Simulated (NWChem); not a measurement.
```tsv
	SMILES	formula	geometry optimised at
A	[SH][ZrH2][SH]	ZrH4S2	PBE-D3(BJ)/def2-SVP
B	[O]=[Ta]([F])([F])[Cl]	TaOClF2	PBE0/def2-SVP
C	[NH2][Ta]([NH2])(=[O])[F]	TaN2H4OF	PBE0/def2-SVP
D	CC(F)(Cl)Cl	C2H3Cl2F	PBE0/def2-SVP
```

### Question
Rank by dipole moment, lowest first, as NWChem gives it at OLYP/def2-SVP; def2 core potentials past Kr. Flexible species stand in one conformer each, which need not be the lowest.

### Answer
A (1.21 D), B (1.51 D), D (1.82 D), C (4.19 D)
